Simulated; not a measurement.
System: SiN₂H₅Cl, charge 0, singlet. SiN2H5Cl (SMILES N[SiH](N)Cl).
B3LYP-D3(BJ)/def2-TZVP minimum from the program:
```xyz
9

Si    -0.2239    -0.0966     0.5016
N     -1.4237    -0.9738    -0.3276
N      0.8945    -1.2088     1.1383
Cl     0.4998     1.2382    -0.9289
H     -0.6274     0.7597     1.6329
H     -1.9387    -0.5709    -1.0921
H     -1.9039    -1.7449     0.1070
H      1.3047    -1.9207     0.5536
H      1.5078    -0.9427     1.8926
```

Atomisation energy term by term, kcal/mol (programs: the program). UHF or UKS for unpaired electrons; spin-orbit terms are left out. Cores are frozen in correlated methods. Rows without X2C or -DK are non-relativistic. CBS(X,Y): correlation extrapolated as X^-3, Hartree-Fock from the larger set. A bracket is a step between two methods taken in the basis named. '+ core + X2C': CCSD(T) terms for core correlation (cc-pwCVTZ, 1s frozen past Ne) and scalar relativity (cc-pVTZ-DK). For partners of very few electrons the exact lower level stands in for a higher one.

| term | basis | kcal/mol |
|---|---|---|
| Hartree-Fock | cc-pV(Q+d)Z | 514.99 |
| CCSD correlation | CBS(cc-pV(T+d)Z,cc-pV(Q+d)Z) | 212.84 |
| (T) | CBS(cc-pV(T+d)Z,cc-pV(Q+d)Z) | 12.75 |
| CCSDT(Q) - CCSD(T) | cc-pV(D+d)Z | 0.67 |
| core correlation | cc-pwCVTZ | 1.60 |
| scalar relativity | X2C, cc-pVTZ-DK | -1.61 |
| minus zero-point energy | B3LYP-D3(BJ)/def2-TZVP, harmonic | -39.59 |
| sum: D0 |  | 701.6 |
